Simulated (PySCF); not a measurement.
An unknown gives this computed stick spectrum. Level of theory: TDDFT CAM-B3LYP/def2-SVPD, vertical, gas phase, core orbitals frozen in the response (PySCF). Geometries: PBE0-D3(BJ)/def2-SVP, one conformer each.

| state | E (eV) | f |
| --- | --- | --- |
| S1 | 6.05 | 0.0010 |
| S2 | 6.35 | 0.109 |
| S3 | 6.59 | 0.0034 |
| S4 | 6.75 | 0.0053 |
| S5 | 6.90 | 0.0015 |
| S6 | 6.92 | 0.031 |
| S7 | 7.32 | 0.014 |
| S8 | 7.49 | 0.0018 |
| S9 | 7.61 | 0.0000 |
| S10 | 7.73 | 0.055 |

Question: Which structure fits?
A. `CN[SiH]1[SiH2][SiH2][SiH2][SiH2]1`
B. `Fc1cncn1[SiH3]`
C. `FC(F)OC([SiH3])[SiH3]`
D. `CC(C)(C([SiH3])[SiH3])C`

Answer: B. Its S1 lies at 6.05 eV; the nearest of the others has S1 at 5.42 eV. S1 is HOMO→LUMO (89%). Löwdin shares by element: HOMO carbon 70%, nitrogen 10% or more (atoms not listed hold the other 20%); LUMO silicon 40%, hydrogen 32% or more (atoms not listed hold the other 28%). At the same level the other candidates give, for their lowest levels:
- `FC(F)OC([SiH3])[SiH3]`: 7.45 eV (f 0.029); 7.80 eV (f 0.006); 7.99 eV (f 0.090); 8.28 eV (f 0.011); 8.35 eV (f 0.104); T1 7.10 eV; HOMO -9.71, LUMO 0.85 eV
- `CC(C)(C)C([SiH3])[SiH3]`: 7.65 eV (f 0.028); 8.11 eV (f 0.217); 8.17 eV (f 0.004); 8.29 eV (f 0.012); 8.37 eV (f 0.027); T1 7.32 eV; HOMO -9.43, LUMO 1.05 eV
- `CN[SiH]1[SiH2][SiH2][SiH2][SiH2]1`: 5.42 eV (f 0.002); 5.62 eV (f 0.013); 5.93 eV (f 0.004); 6.19 eV (f 0.008); 6.26 eV (f 0.005); T1 5.08 eV; HOMO -8.26, LUMO 0.32 eV
Triplets come from the Tamm–Dancoff approximation.

Without π bonds the low states are Rydberg-like; a valence basis with one diffuse set may place them up to an eV too high.

Time and hardware: 4 timed runs behind this (TDDFT CAM-B3LYP/def2-SVPD; inputs of 12 to 23 atoms) took 65 s to 19 min of wall time each, on one thread of various Arm Neoverse and Intel Xeon processors. The hosts were shared with other jobs, which can slow a run.
